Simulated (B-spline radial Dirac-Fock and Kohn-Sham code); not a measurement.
Method: one-electron (LDA, Dirac) transition rates at Dirac-Fock energies. Computed with a radial B-spline solver. Free neutral atoms.

Problem. Order these holes by natural width, smallest first.
A. Mt M5 (3d5/2)
B. Pu M5 (3d5/2)
C. Sn M5 (3d5/2)
D. Ga L2 (2p1/2)
E. Sn L3 (2p3/2)

Solution. C (0.500 eV), D (0.778 eV), E (2.44 eV), B (3.93 eV), A (5.89 eV).
